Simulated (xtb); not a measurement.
xtb input (GFN2-xTB):

```bash
xtb mol.xyz --gfn 2 --ohess tight --chrg -1 --uhf 0
```
mol.xyz:
```
9

C      1.48870218    -0.36335223    -0.28930329
C      0.55768973     0.21426898     0.51690924
C     -0.82506547     0.55283141     0.02918229
O     -1.69621382    -0.13853292     0.86531430
H      1.32920273    -0.62855615    -1.33194479
H      2.52222771    -0.60172113     0.13997902
H     -0.92665771     0.31695743    -0.97631767
H     -0.97018234     1.65295703     0.23167071
H     -1.50630284    -1.07683740     0.74585354
```

Output:

```
           -------------------------------------------------
          |                Calculation Setup                |
           -------------------------------------------------

           -------------------------------------------------
          |                 G F N 2 - x T B                 |
           -------------------------------------------------

        Reference                      10.1021/acs.jctc.8b01176
      * Hamiltonian:
        H0-scaling (s, p, d)           1.850000    2.230000    2.230000
        zeta-weighting                 0.500000
      * Dispersion:
        s8                             2.700000
        a1                             0.520000
        a2                             5.000000
        s9                             5.000000
      * Repulsion:
        kExp                           1.500000    1.000000
        rExp                           1.000000
      * Coulomb:
        alpha                          2.000000
        third order                    shell-resolved
        anisotropic                    true
        a3                             3.000000
        a5                             4.000000
        cn-shift                       1.200000
        cn-exp                         4.000000
        max-rad                        5.000000

          ...................................................
          :                      SETUP                      :
          :.................................................:
          :  # basis functions                  21          :
          :  # atomic orbitals                  21          :
          :  # shells                           13          :
          :  # electrons                        24          :
          :  max. iterations                   250          :
          :  Hamiltonian                  GFN2-xTB          :
          :  restarted?                      false          :
          :  GBSA solvation                  false          :
          :  PC potential                    false          :
          :  electronic temp.          300.0000000     K    :
          :  accuracy                    1.0000000          :
          :  -> integral cutoff          0.2500000E+02      :
          :  -> integral neglect         0.1000000E-07      :
          :  -> SCF convergence          0.1000000E-05 Eh   :
          :  -> wf. convergence          0.1000000E-03 e    :
          :  Broyden damping             0.4000000          :
          :  net charge                         -1          :
          :  unpaired electrons                  0          :
          ...................................................

 iter      E             dE          RMSdq      gap      omega  full diag
   1    -13.1671194 -0.131671E+02  0.524E+00    3.48       0.0  T
   2    -13.2020083 -0.348889E-01  0.344E+00    3.08       1.0  T
   3    -13.2056598 -0.365145E-02  0.204E+00    3.49       1.0  T
   4    -13.2150098 -0.935000E-02  0.584E-01    3.24       1.0  T
   5    -13.2165303 -0.152055E-02  0.158E-01    3.33       1.0  T
   6    -13.2165591 -0.287651E-04  0.511E-02    3.32       1.0  T
[...]
 * 5 selected distances

     #   Z          #   Z                                           value/Å
     1   6 C        2   6 C                                       1.3329285 (max)
     1   6 C        6   1 H                                       1.0958832
     3   6 C        7   1 H                                       1.1098402
     3   6 C        8   1 H                                       1.1087931
     4   8 O        9   1 H                                       0.9708211 (min)

 * 3 distinct bonds (by element types)

   Z      Z             #   av. dist./Å        max./Å        min./Å
   1 H    6 C           3     1.1048388     1.1098402     1.0958832
Molecule has no symmetry elements
It seems to be the C1 point group
   6 C    6 C           1     1.3329285     1.3329285     1.3329285
   1 H    8 O           1     0.9708211     0.9708211     0.9708211

           -------------------------------------------------
          |               Frequency Printout                |
           -------------------------------------------------
 projected vibrational frequencies (cm⁻¹)
eigval :       -0.00    -0.00     0.00     0.00     0.00     0.00
eigval :       42.42   275.27   341.90   457.62   626.62   832.84
eigval :      855.90   939.51   978.20  1070.52  1170.01  1201.72
eigval :     1298.77  1463.32  1470.23  1587.95  2455.51  2682.81
eigval :     2737.91  2862.46  3378.02
 reduced masses (amu)
   1: 13.10   2: 10.98   3: 11.34   4: 10.52   5: 12.18   6:  8.65   7: 10.01   8:  9.11
   9:  2.41  10: 10.42  11:  2.20  12:  3.91  13:  9.33  14:  5.52  15: 12.59  16:  5.98
  17:  3.28  18:  2.37  19:  3.31  20:  2.87  21:  2.21  22: 10.37  23:  1.64  24:  1.93
  25:  1.44  26:  1.67  27:  1.88
 IR intensities (km·mol⁻¹)
   1:  9.55   2: 10.46   3:  9.23   4: 15.11   5:  7.93   6:  2.62   7:  0.20   8: 13.84
   9:128.21  10: 14.29  11:  5.58  12:  3.18  13: 60.40  14:  5.30  15:102.35  16: 37.93
  17: 12.17  18: 17.88  19:192.36  20: 31.42  21: 31.02  22: 56.47  23:571.66  24:275.41
  25:252.25  26:356.96  27: 74.90
 Raman intensities (Ä⁴*amu⁻¹)
   1:  0.00   2:  0.00   3:  0.00   4:  0.00   5:  0.00   6:  0.00   7:  0.00   8:  0.00
   9:  0.00  10:  0.00  11:  0.00  12:  0.00  13:  0.00  14:  0.00  15:  0.00  16:  0.00
  17:  0.00  18:  0.00  19:  0.00  20:  0.00  21:  0.00  22:  0.00  23:  0.00  24:  0.00
  25:  0.00  26:  0.00  27:  0.00
 output can be read by thermo (or use thermo option).
 writing <g98.out> molden fake output.
 recommended (thermochemical) frequency scaling factor: 1.0
           -------------------------------------------------
          |             Thermodynamic Functions             |
           -------------------------------------------------

c1  symmetry found (for desy threshold:  0.10E+00) used in thermo

          ...................................................
          :                      SETUP                      :
          :.................................................:
          :  # frequencies                          21      :
          :  # imaginary freq.                       0      :
          :  linear?                             false      :
          :  only rotor calc.                    false      :
          :  symmetry                               c1      :
          :  rotational number                       1      :
          :  scaling factor                  1.0000000      :
          :  rotor cutoff                   50.0000000 cm⁻¹ :
          :  imag. cutoff                  -20.0000000 cm⁻¹ :
          :.................................................:

    mode    ω/cm⁻¹     T·S(HO)/kcal·mol⁻¹    T·S(FR)/kcal·mol⁻¹   T·S(vib)
   ------------------------------------------------------------------------
       1     42.42    -1.53332 ( 34.12%)    -1.10388 ( 65.88%)    -1.25043
       2    275.27    -0.46597 ( 99.89%)    -0.55103 (  0.11%)    -0.46606
   ------------------------------------------------------------------------

   temp. (K)  partition function   enthalpy   heat capacity  entropy
                                   cal/mol     cal/K/mol   cal/K/mol   J/K/mol
 298.15  VIB   11.5                 1497.142     10.082      8.931
         ROT  0.347E+05              888.752      2.981     23.757
         INT  0.400E+06             2385.894     13.063     32.688
         TR   0.417E+27             1481.254      4.968     38.029
         TOT                        3867.1478    18.0312    70.7169   295.8795

       T/K    H(0)-H(T)+PV         H(T)/Eh          T*S/Eh         G(T)/Eh
   ------------------------------------------------------------------------
    298.15    0.616269E-02    0.716133E-01    0.335999E-01    0.380134E-01
   ------------------------------------------------------------------------

         :::::::::::::::::::::::::::::::::::::::::::::::::::::
Note: The following floating-point exceptions are signalling: IEEE_UNDERFLOW_FLAG IEEE_DENORMAL
normal termination of xtb
         ::                  THERMODYNAMIC                  ::
         :::::::::::::::::::::::::::::::::::::::::::::::::::::
         :: total free energy         -13.055651721109 Eh   ::
         ::.................................................::
         :: total energy              -13.093665145535 Eh   ::
         :: zero point energy           0.065450614369 Eh   ::
         :: G(RRHO) w/o ZPVE           -0.027437189943 Eh   ::
         :: G(RRHO) contrib.            0.038013424426 Eh   ::
         :::::::::::::::::::::::::::::::::::::::::::::::::::::

optimized geometry written to: xtbopt.xyz

           -------------------------------------------------
          | TOTAL ENERGY              -13.093665145535 Eh   |
          | TOTAL ENTHALPY            -13.022051838814 Eh   |
          | TOTAL FREE ENERGY         -13.055651721109 Eh   |
          | GRADIENT NORM               0.000192581472 Eh/α |
          | HOMO-LUMO GAP               4.034026710381 eV   |
           -------------------------------------------------

------------------------------------------------------------------------
------------------------------------------------------------------------
 total:
 SCF:
 ANC optimizer:
 analytical hessian:
```

It need not be the lowest isomer of its formula. Whether it binds its extra electron was not tested at this geometry.
